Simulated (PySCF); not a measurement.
# Core-level binding energies of CoH(CO)4

Compound: CoH(CO)4, C4HCoO4 (singlet state).
Geometry (PBE0-D3(BJ)/def2-SVP, Å), atoms numbered from 1 in this order:
```
atom  x, y, z in Å
Co1    0.022   -0.007    0.067
H2     0.011    0.002    1.537
C3     0.039   -0.015   -1.721
O4     0.045   -0.023   -2.859
C5     1.769   -0.004    0.390
O6     2.875   -0.001    0.666
C7    -0.873    1.500    0.349
O8    -1.450    2.452    0.594
C9    -0.870   -1.515    0.363
O10   -1.445   -2.466    0.617
```

Theory: delta-SCF UKS SCAN, pcX-2 on the ionised atom (unc-x2c-TZVPall on a metal), pcseg-1 elsewhere, spin-free X2C in PySCF 2.14.0. Vertical ΔSCF values, vacuum level as zero.

Q: What binding energy does each computed site have?

A: 
```json
{"atom(s)": "O4/O6/O8/O10", "environment": "oxygen bonded to C", "level": "O 1s", "binding energy (eV)": "540.35", "count": "4"}
```

Q: Which photon energy gives electrons from O 1s of O4/O6/O8/O10 a kinetic energy of 20 eV, and what is their de Broglie wavelength?

A: hν = 540.35 + 20 = 560.35 eV, recoil neglected; λ = 12.264 Å/√(E/eV) = 2.74 Å.

One atom of each set of topologically equivalent atoms was ionised and stands for the set; in this conformer not all members are related by symmetry, and their own values weren't computed. Not every level is listed. No level of carbon or cobalt is listed. Isolated species at its PBE0-D3(BJ)/def2-SVP geometry, gas phase. Metal 2p energies of this one-determinant scheme are less reliable than its 1s energies.

On an Intel Xeon at 2.50 GHz with one thread (shared host), this took 1.7 min wall and 0.74 GiB of memory at its peak.
